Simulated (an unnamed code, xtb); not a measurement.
## Isomers of C5H8BClO in order of energy

7 gas-phase structures of C5H8BClO, from a drawn sample of its isomers (lower ones may exist). Each was relaxed with GFN2-xTB; where two conformers were screened, the lower at r2SCAN-D4/def2-SVP is listed:

A. `C#CB(Cl)OC(C)C`, a singlet
B. `C=C/C=C(/Cl)OBC`, a singlet
C. `ClCC1=CCCBO1`, a singlet
D. `ClB[C@@H]1C[C@@]12CCO2`, a singlet
E. `C=C/C=C(\Cl)OBC`, a singlet
F. `ClB[C@@H]1C[C@]12CCO2`, a singlet
G. `O=C[C@@H]1CCCB1Cl`, a singlet

Make a reasoned guess at their ranking by r2SCAN-D4/def2-SVP single-point energy.

Calculated order at r2SCAN-D4/def2-SVP: G (0.000), A (0.216), C (0.585), E (1.283), B (1.325), F (2.072), D (2.133) eV. Less than 1 kcal/mol parts E and B, so the order within that pair means little.

Energies above the lowest of each column, in eV; the last columns are at B3LYP/def2-SVP geometries and were run for some of them only (a dash: not run or not comparable):

```csv
structure,GFN2-xTB,HF/STO-3G,r2SCAN-D4/def2-SVP,B3LYP/def2-SVP,CCSD(T)/def2-SVP + ΔMP2/def2-TZVPP
G,0.453,0.123,0.000,0.042,0.038
A,0.467,0.158,0.216,0.000,0.000
C,0.000,0.000,0.585,0.429,0.449
E,0.907,2.153,1.283,–,–
B,0.900,2.141,1.325,–,–
F,1.080,1.556,2.072,–,–
D,1.115,1.536,2.133,–,–
```

CCSD(T)/def2-SVP + ΔMP2/def2-TZVPP puts A lowest of those it was run on, with G within 1 kcal/mol; GFN2-xTB picks C, HF/STO-3G picks C. CCSD(T)/def2-SVP + ΔMP2/def2-TZVPP orders those it was run on as A (0.000), G (0.038), C (0.449) eV. Less than 1 kcal/mol parts A and G, so the order within that pair means little. Flexible structures stand in one conformer each, not always the lowest. Frequencies (GFN2-xTB) were run for A, C, G alone. The ΔMP2 step shifts differences by up to 0.182 eV, which makes them less sure. ΔMP2 is the change of the MP2 energy from the smaller to the larger basis.

Over these structures GFN2-xTB departs from r2SCAN-D4/def2-SVP by 0.423 eV on average once a common shift is removed. The r2SCAN-D4/def2-SVP energy: about 2.4 s on a shared host (unnamed code).

Hardware for the timed runs behind this: 4 threads of Arm Neoverse V2. The machines were shared with other jobs. The unnamed code was a development build.
